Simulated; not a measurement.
Consider the formal exchange of groups at the Si–Si bond: `[SiH3][Si]1(Cl)CN1` + `N=CC[SiH3]` → `N=CC[SiH2][SiH3]` + `Cl[SiH]1CN1`.

Computed with an electronic-structure code on PBE0-D4/def2-TZVP structures; ΔE is electronic, products minus reactants. CCSD(T)/CBS is the MP2 limit (def2-TZVPP, def2-QZVPP) plus CCSD(T) − MP2 in def2-TZVPP, frozen cores. Functionals use def2-TZVPP. Each species was taken in one conformer, which may not be the lowest.

`[SiH3][Si]1(Cl)CN1`:

Cartesian coordinates in Å:
```
Si 0.249 2.038 -0.167
Si -0.441 -0.135 0.281
Cl -2.215 -0.130 1.330
C -0.047 -1.685 -0.610
N 0.733 -1.325 0.616
H 1.462 1.984 -1.022
H -0.839 2.759 -0.874
H 0.556 2.732 1.110
H -0.780 -2.485 -0.510
H 0.545 -1.756 -1.519
H 0.777 -1.997 1.366
```

`N=CC[SiH3]`:

Cartesian coordinates in Å:
```
N -2.146 -0.267 -0.732
C -1.187 0.497 -0.424
C -0.164 0.305 0.644
Si 1.476 -0.301 -0.079
H -2.175 -1.083 -0.115
H -1.066 1.401 -1.030
H 0.037 1.252 1.155
H -0.504 -0.421 1.388
H 2.499 -0.372 0.998
H 1.291 -1.649 -0.674
H 1.941 0.639 -1.131
```

`N=CC[SiH2][SiH3]`:

```xyz
14

N    -1.342   -1.599    1.251
C    -0.172   -1.149    1.413
C     0.911   -1.024    0.398
Si    1.047    0.759   -0.243
Si   -0.970    1.440   -1.219
H    -1.477   -1.929    0.292
H     0.074   -0.769    2.411
H     0.723   -1.681   -0.457
H     1.881   -1.289    0.831
H     1.396    1.662    0.889
H     2.151    0.821   -1.241
H    -2.024    1.620   -0.188
H    -1.425    0.412   -2.195
H    -0.774    2.725   -1.942
```

`Cl[SiH]1CN1`:

Cartesian coordinates in Å:
```
Cl 1.701 1.903 0.003
Si 0.070 0.779 0.514
C -0.555 -0.432 -0.693
N 0.139 -0.910 0.557
H -0.675 1.492 1.562
H -1.588 -0.757 -0.786
H 0.005 -0.516 -1.625
H 0.903 -1.560 0.467
```

| level | ΔE (kcal/mol) |
| --- | --- |
| ωB97X-V | 1.4 |
| PBE0 | 1.6 |
| SCS-MP2/def2-TZVPP | 1.8 |
| HF/def2-QZVPP | 1.8 |

Task: What does CCSD(T)/CBS give? (An estimate is asked.)

Result: Computed: +1.5 kcal/mol. The listed levels differ from it by -0.1, 0.1, 0.3, 0.3 kcal/mol.

Largest T1 diagnostic among the species: 0.013.

CCSD(T)/CBS has its own doubt, a few kJ/mol and more with outer-core shells, so smaller differences from it don't rank the levels.

Wall times of runs on species here (8 to 14 atoms): PBE0-D4/def2-TZVPP single point (4 runs), 2.9 to 4.3 s each on 2 to 4 threads; wB97X-V/def2-TZVPP single point (4 runs), 6.5 to 11 s each on 2 to 4 threads; MP2/def2-QZVPP single point (4 runs), 20 to 38 s each on 2 to 4 threads; PBE0-D4/def2-TZVP relaxation (4 runs), 31 to 53 s each on 2 to 4 threads; PBE0-D4/def2-TZVP vibrational analysis (2 runs), 2.3 to 2.5 min each on 2 threads; CCSD(T)/def2-TZVPP single point (4 runs), 52 s to 14 min each on 2 to 4 threads. They ran on various Arm Neoverse and Intel Xeon processors. The hosts were shared, so the times are rough. The program was a development build.
